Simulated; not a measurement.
Species: neutral protactinium. Configuration: [Rn] 5f2 6d1 7s2 (the NIST ground configuration). Calculated with a radial shooting solver on a logarithmic mesh with Libxc functionals: non-relativistic Kohn-Sham, LDA (Slater exchange, VWN5 correlation), spin-polarised, spherical densities, point nucleus; open shells are filled with parallel spins first (spin-orbit coupling, left out, can overturn this in heavy ions); relativity is left out, which matters for an element this heavy.

Unscreened Slater integrals over Kohn-Sham orbitals (hartree). They are taken over the spin-up orbitals.

| integral | value |
|---|---|
| F0(7s,7s) | 0.19501 |
| F0(7s,6d) | 0.22645 |
| G2(7s,6d) | 0.063107 |
| F0(7s,5f) | 0.24947 |
| G3(7s,5f) | 0.011336 |
| F0(7s,6p) | 0.24224 |
| G1(7s,6p) | 0.016203 |
| F0(6d,6d) | 0.30567 |
| F2(6d,6d) | 0.15858 |
| F4(6d,6d) | 0.10447 |
| F0(6d,5f) | 0.38210 |
| F2(6d,5f) | 0.12453 |
| F4(6d,5f) | 0.066250 |
| G1(6d,5f) | 0.072400 |
| G3(6d,5f) | 0.054096 |
| G5(6d,5f) | 0.040702 |
| F0(6d,6p) | 0.35992 |
| F2(6d,6p) | 0.17044 |
| G1(6d,6p) | 0.19135 |
| G3(6d,6p) | 0.11905 |
| F0(5f,5f) | 0.66697 |
| F2(5f,5f) | 0.33032 |
| F4(5f,5f) | 0.21460 |
| F6(5f,5f) | 0.15708 |
| F0(5f,6p) | 0.52655 |
| F2(5f,6p) | 0.23098 |
| G2(5f,6p) | 0.14943 |
| G4(5f,6p) | 0.11088 |
| F0(6p,6p) | 0.46532 |
| F2(6p,6p) | 0.25433 |

Derived for the open shells (J is the average intra-shell exchange parameter used in DFT+U). 5f: F4/F2 = 0.650, F6/F2 = 0.476, J = (286 F2 + 195 F4 + 250 F6)/6435 = 0.02729 hartree. 6d: Racah B = F2/49 - 5 F4/441 = 0.002052 hartree, C = 35 F4/441 = 0.008291 hartree, C/B = 4.04, F4/F2 = 0.659, J = (F2 + F4)/14 = 0.01879 hartree.

The run behind this needed 2.7 s of wall time on one thread (processor not recorded).
